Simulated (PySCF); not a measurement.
Isomers of C5H5F3O. Theory: TDDFT PBE0/def2-SVPD, vertical, gas phase, core orbitals frozen in the response (PySCF 2.14.0, density-fitted response routines). Geometries: GFN2-xTB; one conformer of each isolated species. Triplets are in the Tamm–Dancoff approximation.

Question: Rank by computed S1–T1 gap, highest first.
A. `FC(F)(F)[C@H]1C=COC1`
B. `C=C/C(=C\F)OC(F)F`
C. `O=C(F)[C@@]1(F)CC[C@H]1F`
D. `FC(F)=C(F)[C@@H]1CCO1`
E. `C=COC(=C)C(F)(F)F`

Answer: B (2.47 eV), A (2.15 eV), D (1.97 eV), E (1.85 eV), C (0.62 eV).

| SMILES | S1−T1 (eV) | S1 (eV) | T1 (eV) | S1 mainly | T1 mainly | f(S1) |
| --- | --- | --- | --- | --- | --- | --- |
| C=C/C(=C\F)OC(F)F | 2.47 | 5.59 | 3.13 | H→L (94%) | H→L (95%) | 0.457 |
| FC(F)(F)[C@H]1C=COC1 | 2.15 | 6.21 | 4.06 | H→L+1 (52%) | H→L (92%) | 0.064 |
| FC(F)=C(F)[C@@H]1CCO1 | 1.97 | 6.20 | 4.23 | H-1→L (46%) | H→L (80%) | 0.028 |
| C=COC(=C)C(F)(F)F | 1.85 | 5.75 | 3.90 | H→L (96%) | H→L (83%) | 0.298 |
| O=C(F)[C@@]1(F)CC[C@H]1F | 0.62 | 5.82 | 5.20 | H→L (79%) | H→L (79%) | 0.003 |

H and L stand for HOMO and LUMO. For `FC(F)(F)[C@H]1C=COC1` and `FC(F)=C(F)[C@@H]1CCO1` the leading configurations of S1 and T1 differ. Singlets come from full response and triplets from the Tamm–Dancoff approximation.

Run times: 5 timed runs behind this (TDDFT PBE0/def2-SVPD; inputs of 14 atoms) needed 49 s to 2 min of wall time each (median 82 s), on one thread of Arm Neoverse V2 (where recorded). Some hosts were shared with other jobs.
